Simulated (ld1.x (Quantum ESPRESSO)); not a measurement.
## Building the TM semilocal potential for uranium (U) (PBEsol, scalar-relativistic).

U, norm-conserving Troullier–Martins (semilocal form), made with ld1.x (Quantum ESPRESSO) 7.5 (PBEsol, scalar-relativistic). Core [Xe] 4f14 5d10 6s2, reference 5f3 6p6 6d1 7s2 7p0. Waves: 7s (bound): rc 3.55 bohr; 6p (bound): rc 2.25 bohr; 6d (bound): rc 3.85 bohr; 5f (bound): rc 1.40 bohr. Local part: the f channel. Core correction: none.

All-electron outer shells of the reference configuration (PBEsol, scalar-relativistic, ld1.x):

```
shell  level (eV)  outermost node (bohr)  outermost maximum (bohr)
   5d      -98.94                   0.43                      0.80
   6s      -47.92                   0.78                      1.35
   6p      -23.26                   0.89                      1.61
   7s       -4.27                   1.75                      3.46
   5f       -3.36                   0.44                      1.07
   6d       -2.35                   1.07                      2.41
   7p       -1.13                   2.22                      4.91
```

Calculated quality:

* Cutoffs needed: 110 Ry and 140 Ry (the cutoffs (Ry, on a coarse ladder) from which the occupation-weighted sum of valence levels, in a spherical-Bessel basis at the reference potential, stays within 10 and 1 mRy of its value at 400 Ry)
* Ghost test: no extra level below or beside the all-electron valence levels (s, p, d, f tested); the semilocal form is local in each channel, so this says nothing of the separable form that plane-wave codes build from it (spherical-Bessel basis up to 400 Ry, 20 bohr box)
* Configuration tests: 1 of 7 tests not solved or not reliable; not counted: 5f3 6p6 6d0 7s2 7p1 (pseudo-atom not self-consistent, printed error -29.9 eV)

Generation and tests took about 6.1 s on one core of a shared server CPU.
